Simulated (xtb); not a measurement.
C2H6OZn, septet, at the geometry of the source list (GFN-xTB shapes and energies of metal compounds can be far from the true ones) (a higher spin typed on purpose: for a closed-shell molecule this is an excited state).

Input for xtb:
```
$ xtb mol.xyz --gfn 2 --chrg 0 --uhf 6 --json

# file mol.xyz
10

Zn     1.01820000     0.69780000     0.89030000
C      0.34110000    -0.64110000    -0.45740000
C     -1.00680000    -0.29150000    -1.07450000
H      0.24890000    -1.57630000     0.09250000
H      1.06390000    -0.80590000    -1.25070000
H     -0.95520000     0.62120000    -1.66360000
H     -1.77450000    -0.16580000    -0.31420000
H     -1.32120000    -1.09920000    -1.73790000
O      0.92110000     1.32930000     2.50770000
H      1.46450000     1.93140000     3.00790000
```

Task: What dipole moment does xtb with GFN2-xTB give?

Result: 5.75 D

Task: Predict the partial charges in atom order from GFN2-xTB.

Result: Zn1 -0.71, C2 0.03, C3 -0.13, H4 0.16, H5 0.15, H6 0.15, H7 0.15, H8 0.06, O9 -0.09, H10 0.23

Task: Estimate the total energy that GFN2-xTB returns for this input.

Result: -10.8018 Eh
